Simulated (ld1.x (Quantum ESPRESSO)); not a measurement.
**Building the ultrasoft potential for Li (PW91, non-relativistic).**

Li, ultrasoft, made with ld1.x (Quantum ESPRESSO) 7.5 (PW91, non-relativistic). Core none, reference 1s2 2s1 2p0. Waves: 1s (bound): rcut 1.05, rcutus 1.30 bohr; 2s (bound): rcut 1.05, rcutus 1.30 bohr; 2p (bound, empty): rcut 3.40, rcutus 4.50 bohr; 2p channel at 1.75 Ry: rcut 3.40, rcutus 4.50 bohr; 3d channel at -0.1 Ry: rcut 3.40, rcutus 4.55 bohr; 3d channel at 0.9 Ry: rcut 3.40, rcutus 4.55 bohr. Local part: all-electron potential smoothed inside 1.85 bohr (lloc = -1). Core correction: none. Augmentation charge: PSQ, inside the norm-conserving radii.

All-electron outer shells of the reference configuration (PW91, non-relativistic, ld1.x):

| shell | level (eV) | outermost node (bohr) | outermost maximum (bohr) |
| --- | --- | --- | --- |
| 1s | -52.03 | – | 0.36 |
| 2s | -2.89 | 0.83 | 3.12 |
| 2p | -1.11 | – | 3.86 |

What the tests gave:

- Configuration tests: 3 of 4 tests not solved or not reliable; not counted: 1s2 2s0 2p0 (solver errors, printed error -70.5 eV); 1s2 2s0 2p1 (solver errors, printed error -72.7 eV); 1s1 2s1 2p0 (pseudo-atom not self-consistent, printed error -7.0 eV)
- Lowest eigenvalue of the overlap operator: -4.65 (d channel); it is negative, so in a basis up to 400 Ry S is not positive definite and the file is unfit for use
- Density cutoff estimated by the generator: 274 Ry

The ghost test of this file was not conclusive. Its overlap operator is not positive definite in a basis up to 400 Ry (lowest eigenvalue d -4.65), so the file is unfit for use: the generalised eigenproblem breaks down once the basis is large enough, and its test numbers describe a broken file.

Generation and tests took about 2 s on one core of a shared server CPU.
